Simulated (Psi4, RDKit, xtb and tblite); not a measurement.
Conformational energy of C5H8S, SMILES C#CCCSC. Scanned: dihedral C2–C3–C4–S5 and dihedral C3–C4–S5–C6; all other coordinates were relaxed at GFN2-xTB. Points at φ and −φ are mirror images. Heavy atoms are numbered in the order of the SMILES C#CCCSC, hydrogens after them in the order of the atoms that carry them; the mirror image has the same energies with the sign of each dihedral reversed.

Computed with: GFN2-xTB (xtb and tblite); MMFF94 // GFN2-xTB (RDKit); PBE/def2-SVP // GFN2-xTB (Psi4); PBE-D3(BJ)/def2-SVP // GFN2-xTB (Psi4); UFF // GFN2-xTB (RDKit).

Energies in kJ/mol at chosen points (x: dihedral C2–C3–C4–S5 (°); y: dihedral C3–C4–S5–C6 (°)), relative to x = 180, y = 180:

| method | (90, 90) | (90, 90) | (-120, 30) | (60, -150) | (0, -120) | (60, 90) | (-120, 120) |
|---|---|---|---|---|---|---|---|
| GFN2-xTB | 5.3 | 5.3 | 16.9 | 5.2 | 22.0 | 2.7 | 10.2 |
| MMFF94 | 11.5 | 11.5 | 29.4 | 11.5 | 49.3 | 8.7 | 23.7 |
| PBE/def2-SVP | 9.4 | 9.4 | 26.2 | 8.9 | 33.1 | 4.4 | 20.1 |
| PBE-D3(BJ)/def2-SVP | 8.3 | 8.3 | 24.2 | 7.5 | 31.5 | 2.6 | 19.6 |
| UFF | 15.4 | 15.4 | 52.5 | 9.2 | 43.9 | 9.7 | 29.5 |
